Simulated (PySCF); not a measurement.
Someone meant to run MN15/6-31G** (PySCF) on F$_{3}$Ti, doublet, geometry from GFN2-xTB (such geometries of metal compounds can be far from the true shape) (the multiplicity is a formal guess).

Input for PySCF:
```python
from pyscf import gto, scf, dft

mol = gto.Mole()
mol.atom = '''
Ti
F  1 1.693109
F  1 1.693109 2 120.000000
F  1 1.693109 3 120.000000 2 -180.000000
'''
mol.basis = '6-31g**'
mol.charge = 0
mol.spin = 1
mol.verbose = 4
mol.build()

mf = dft.UKS(mol)
mf.xc = 'mn15'
mf.max_cycles = 200
mf.conv_tol = 1e-2
mf.kernel()
mf.analyze()
```

It wrote (shortened):

```
PySCF version 2.14.0

[INPUT] verbose = 4
[INPUT] num. atoms = 4
[INPUT] num. electrons = 49
[INPUT] charge = 0
[INPUT] spin (= nelec alpha-beta = 2S) = 1
[INPUT] symmetry False subgroup None
[INPUT] Mole.unit = angstrom
[INPUT] Symbol           X                Y                Z      unit          X                Y                Z       unit  Magmom
[...]
nuclear repulsion = 229.502513035891
number of shells = 30
number of NR pGTOs = 178
number of NR cGTOs = 76
basis = 6-31g**
ecp = {}

******** <class 'pyscf.dft.uks.UKS'> ********
method = UKS
initial guess = minao
damping factor = 0
level_shift factor = 0
DIIS = <class 'pyscf.scf.diis.CDIIS'>
diis_start_cycle = 1
diis_space = 8
diis_damp = 0
SCF conv_tol = 0.01
SCF conv_tol_grad = None
SCF max_cycles = 50
direct_scf = True
direct_scf_tol = 1e-13
number electrons alpha = 25  beta = 24
XC library pyscf.dft.libxc version 7.1.2
    S. Lehtola, C. Steigemann, M. J. T. Oliveira, and M. A. L. Marques,  SoftwareX 7, 1–5 (2018)
XC functionals = mn15
    H. S. Yu, X. He, S. L. Li, and D. G. Truhlar,  Chem. Sci. 7, 5032–5051 (2016)
    H. S. Yu, X. He, S. L. Li, and D. G. Truhlar,  Chem. Sci. 7, 5032–5051 (2016)
radial grids:
    Treutler-Ahlrichs [JCP 102, 346 (1995); DOI:10.1063/1.469408] (M4) radial grids

becke partition: Becke, JCP 88, 2547 (1988); DOI:10.1063/1.454033
pruning grids: <function nwchem_prune>
grids dens level: 3
symmetrized grids: False
atomic radii adjust function: <function treutler_atomic_radii_adjust>
small_rho_cutoff = 0
<class 'pyscf.dft.uks.UKS'> does not have attributes  max_cycles
Set gradient conv threshold to 0.1
tot grids = 63696
init E= -1148.55411888896

cycle= 1 E= -1148.47404386693  delta_E= 0.0801  |g|= 0.919  |ddm|= 1.45
cycle= 2 E= -1143.69236556217  delta_E= 4.78  |g|= 4.24  |ddm|= 2.06
cycle= 3 E= -1148.76474859572  delta_E= -5.07  |g|= 0.418  |ddm|= 1.45
cycle= 4 E= -1148.81523706714  delta_E= -0.0505  |g|= 0.111  |ddm|= 0.221
cycle= 5 E= -1148.82127550438  delta_E= -0.00604  |g|= 0.0222  |ddm|= 0.0693
Extra cycle  E= -1148.82141879259  delta_E= -0.000143  |g|= 0.0324  |ddm|= 0.0465
converged SCF energy = -1148.82141879259  <S^2> = 0.75203598  2S+1 = 2.0020349
**** SCF Summaries ****
Total Energy =                       -1148.821418792586655
Nuclear Repulsion Energy =             229.502513035890587
One-electron Energy =                -2040.117471473432715
Two-electron Energy =                  661.793539644955558
[...]
spin_pop of  0 Ti 4dxz     -0.00003
spin_pop of  0 Ti 4dx2-y2    0.00043
spin_pop of  0 Ti 4f-3     -0.00004
spin_pop of  0 Ti 4f-2      0.00002
spin_pop of  0 Ti 4f-1     -0.00002
spin_pop of  0 Ti 4f+0     -0.00000
spin_pop of  0 Ti 4f+1      0.00011
spin_pop of  0 Ti 4f+2     -0.00001
spin_pop of  0 Ti 4f+3     -0.00001
spin_pop of  1 F 1s        0.00000
spin_pop of  1 F 2s        0.00001
spin_pop of  1 F 3s        0.00002
spin_pop of  1 F 2px       0.00748
spin_pop of  1 F 2py      -0.01185
spin_pop of  1 F 2pz      -0.00065
spin_pop of  1 F 3px       0.00096
spin_pop of  1 F 3py       0.00005
spin_pop of  1 F 3pz       0.00001
spin_pop of  1 F 3dxy      0.00002
spin_pop of  1 F 3dyz     -0.00000
spin_pop of  1 F 3dz^2     0.00000
spin_pop of  1 F 3dxz     -0.00000
spin_pop of  1 F 3dx2-y2   -0.00002
spin_pop of  2 F 1s        0.00000
spin_pop of  2 F 2s        0.00001
spin_pop of  2 F 3s        0.00002
spin_pop of  2 F 2px       0.00139
spin_pop of  2 F 2py      -0.01185
spin_pop of  2 F 2pz       0.00544
spin_pop of  2 F 3px       0.00025
spin_pop of  2 F 3py       0.00005
spin_pop of  2 F 3pz       0.00072
spin_pop of  2 F 3dxy      0.00001
spin_pop of  2 F 3dyz      0.00002
spin_pop of  2 F 3dz^2    -0.00001
spin_pop of  2 F 3dxz     -0.00001
spin_pop of  2 F 3dx2-y2    0.00000
spin_pop of  3 F 1s        0.00000
spin_pop of  3 F 2s        0.00001
spin_pop of  3 F 3s        0.00002
spin_pop of  3 F 2px       0.00139
spin_pop of  3 F 2py      -0.01185
spin_pop of  3 F 2pz       0.00544
spin_pop of  3 F 3px       0.00025
spin_pop of  3 F 3py       0.00005
spin_pop of  3 F 3pz       0.00072
spin_pop of  3 F 3dxy      0.00001
spin_pop of  3 F 3dyz      0.00002
spin_pop of  3 F 3dz^2    -0.00001
spin_pop of  3 F 3dxz     -0.00001
spin_pop of  3 F 3dx2-y2    0.00000
 ** Mulliken Spin Density (per atom)  **
spin density of  0 Ti =      1.01192
spin density of  1 F =     -0.00397
spin density of  2 F =     -0.00398
spin density of  3 F =     -0.00398
 ** Mulliken pop alpha/beta on meta-lowdin orthogonal AOs **
 ** Mulliken pop       alpha | beta **
In total            25.00000 | 24.00000
 ** Mulliken atomic charges   ( Nelec_alpha | Nelec_beta ) **
charge of  0Ti =      1.33960  (    10.83616      9.82424 )
charge of  1F =     -0.44653  (     4.72128      4.72525 )
charge of  2F =     -0.44654  (     4.72128      4.72526 )
charge of  3F =     -0.44654  (     4.72128      4.72526 )
Dipole moment(X, Y, Z, Debye):  0.00009, -0.00000,  0.00000
```

### Question
Diagnose this run.

### Answer
mf.max_cycles is no attribute (max_cycle is), and conv_tol is loose. The run ends without an error, but with the wrong result: -1148.82142 Eh against -1148.82191 Eh for the correct input (0.311 kcal/mol). Mend: drop both lines.
```diff
 mf.xc = 'mn15'
-mf.max_cycles = 200
-mf.conv_tol = 1e-2
 mf.kernel()
```
